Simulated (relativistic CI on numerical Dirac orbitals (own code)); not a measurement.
Method of calculation: Dirac-Coulomb-Breit CI, separate exchange-only KLI orbitals for each configuration, QED by a radiative potential, unscaled Slater integrals (own radial code, finite nucleus).

Configuration list (outside the closed core [Ne]): 3s2 3p6 3d10, 3s2 3p6 3d9 4s, 3s2 3p6 3d9 4p, 3s2 3p6 3d9 4d, 3s2 3p5 3d10 4s, 3s2 3p6 3d9 4f, 3s2 3p5 3d10 4p, 3s2 3p6 3d8 4s2, 3s2 3p6 3d8 4s 4p, 3s2 3p5 3d10 4d, 3s2 3p6 3d9 5s, 3s2 3p6 3d8 4s 4d, 3s2 3p6 3d8 4p2, 3s2 3p5 3d10 4f, 3s 3p6 3d10 4s, 3s2 3p5 3d9 4s2, 3s2 3p6 3d9 5p, 3s2 3p6 3d8 4p 4d, 3s2 3p6 3d9 5d, 3s 3p6 3d10 4p, 3s2 3p5 3d9 4s 4p, 3s2 3p6 3d9 5f, 3s2 3p6 3d9 5g, 3s2 3p6 3d8 4d2, 3s2 3p5 3d9 4s 4d, 3s2 3p5 3d9 4p2, 3s 3p6 3d10 4d, 3s2 3p4 3d10 4s2, 3s 3p6 3d9 4s2, 3s2 3p5 3d10 5s, 3s2 3p6 3d9 6s, 3s2 3p5 3d9 4p 4d, 3s 3p6 3d10 4f, 3s2 3p6 3d9 6p, 3s2 3p5 3d10 5p, 3s2 3p6 3d9 6d. Levels of other configurations are missing.

At this charge energies of transitions that change n are usually good to better than 1 %, and those within a shell (Δn = 0) to a few per cent.

Outline of the computed level scheme of Cm LXIX. Lowest level of each configuration: 3s2 3p6 3d10 1S_0 at 0.00 eV; 3s2 3p6 3d9 4s 3D_3 at 2955.20 eV; 3s2 3p6 3d9 4p 3P°_2 at 3111.78 eV; 3s2 3p5 3d10 4s 3P°_2 at 3738.09 eV; 3s2 3p6 3d9 4d 3P_1 at 3738.48 eV; 3s2 3p5 3d10 4p 3P_1 at 3897.86 eV; 3s2 3p6 3d9 4f 3P°_0 at 4045.79 eV.

Some strong electric-dipole decays among the lowest 45 levels: 3s2 3p5 3d10 4s 1P°_1 → 3s2 3p6 3d10 1S_0 (6.0e+13 s⁻¹); 3s2 3p6 3d9 4p 1P°_1 → 3s2 3p6 3d10 1S_0 (5.1e+13 s⁻¹); 3s2 3p6 3d9 4p 3D°_1 → 3s2 3p6 3d10 1S_0 (3.4e+13 s⁻¹); 3s2 3p6 3d9 4p 3P°_1 → 3s2 3p6 3d10 1S_0 (3.1e+13 s⁻¹); 3s2 3p5 3d10 4p 3P_1 → 3s2 3p6 3d9 4p 3P°_2 (6.6e+12 s⁻¹); 3s2 3p6 3d9 4d 3G_3 → 3s2 3p6 3d9 4p 3F°_2 (6.1e+12 s⁻¹); 3s2 3p6 3d9 4d 3G_4 → 3s2 3p6 3d9 4p 3F°_3 (6.0e+12 s⁻¹); 3s2 3p5 3d10 4p 3D_2 → 3s2 3p6 3d9 4p 3F°_3 (5.2e+12 s⁻¹).

LS names give the leading component of a level, which can be under half, so a name can repeat, a term be missing and a line seem to break the LS rules.

Cost: the run behind this took 4.4 s (wall time) on one thread (processor not recorded).
